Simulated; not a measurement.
Reactions of CH$_{3}$ClGeO, SMILES `C[O][Ge][Cl]`.

Isolated molecules relaxed with PBE0-D4/def2-TZVP; ΔE leaves out vibrations. CCSD(T)/CBS is the MP2 limit (def2-TZVPP, def2-QZVPP) plus CCSD(T) − MP2 in def2-TZVPP, frozen cores. This one scheme is used for every species. For Ge outer-core shells are correlated without core-valence functions, which leaves a few kJ/mol of doubt a bond. Scalar relativity is left out up to krypton. One conformer a species, not always the lowest.

(1) Order these by ΔE at CCSD(T)/CBS, lowest first. (Estimate.)
A. `C[O][Ge][Cl]` + `O[Si](O)(F)O[SiH3]` → `[F][Ge][Cl]` + `CO[Si](O)(O)O[SiH3]`
B. `C[O][Ge][Cl]` + `CCC(C)S` → `C[O][Ge][SH]` + `CCC(C)Cl`
C. `C[O][Ge][Cl]` → `[Cl][GeH]1[CH2][O]1`
D. `C[O][Ge][Cl]` + `CSC[SiH2]O` → `C[O][Ge][S]C` + `O[SiH2]CCl`
E. `C[O][Ge][Cl]` + `CC(C)(C)O` → `CC(C)(C)[O][Ge][Cl]` + CH₃OH

Largest T1 diagnostic: 0.015, for `C[O][Ge][SH]`.

Results:

(1) E (+3.9 kJ/mol), A (+26.9 kJ/mol), B (+43.0 kJ/mol), D (+65.4 kJ/mol), C (+165.2 kJ/mol).

Wall-clock times of runs on species here: PBE0-D4/def2-TZVP vibrational analysis (12 runs), 29 s to 4.3 min each. They ran on 2 to 4 threads of various AMD EPYC, Arm Neoverse and Intel Xeon processors (where recorded), plus one NVIDIA H100 GPU for one of the runs. Some shared hosts and GPUs; development build.
